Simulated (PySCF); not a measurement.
B3LYP on Ra⁻ (radium, charge -1), [Rn] 6d1 7s2, 2D determinant. Calculation: PySCF 2.14, in aug-cc-pVTZ-X2C (10s9p7d4f, 100 functions); scalar relativity by spin-free X2C-1e.

```
cycle= 1 E= -24978.9235632744  delta_E= 0.000123  |g|= 0.0543  |ddm|= 1.57
cycle= 2 E= -24978.9240469942  delta_E= -0.000484  |g|= 0.0596  |ddm|= 1.12
cycle= 3 E= -24978.9308513264  delta_E= -0.0068  |g|= 0.00607  |ddm|= 0.502
cycle= 4 E= -24978.9309612951  delta_E= -0.00011  |g|= 0.0005  |ddm|= 0.0745
cycle= 5 E= -24978.930963917  delta_E= -2.62e-06  |g|= 0.00023  |ddm|= 0.0119
cycle= 6 E= -24978.9309643614  delta_E= -4.44e-07  |g|= 4.96e-05  |ddm|= 0.00428
cycle= 7 E= -24978.9309643956  delta_E= -3.42e-08  |g|= 3.37e-05  |ddm|= 0.000921
cycle= 8 E= -24978.9309644039  delta_E= -8.31e-09  |g|= 6.57e-06  |ddm|= 0.000539
cycle= 9 E= -24978.9309644041  delta_E= -2.51e-10  |g|= 1.85e-06  |ddm|= 0.000117
converged SCF energy = -24978.9309644041  <S^2> = 0.75186641  2S+1 = 2.0018655
```

Highest occupied orbital energy: 0.905 eV; ⟨L²⟩ = 6.01; populations by l: s 14.00, p 30.00, d 31.00, f 14.00.

**Question.** Can this result be used?

**Answer.** With care. The calculation finished and met its thresholds. Spin-orbit coupling, absent here, splits the open shell strongly. The configuration of this anion was assumed by filling the next shell in order. It is not the known or likely ground configuration (Ca⁻, Sr⁻ and Ba⁻, for instance, bind a p electron), so these values are not the electron affinity of the element. At B3LYP the highest occupied level has a positive energy, so only the finite basis holds that electron.
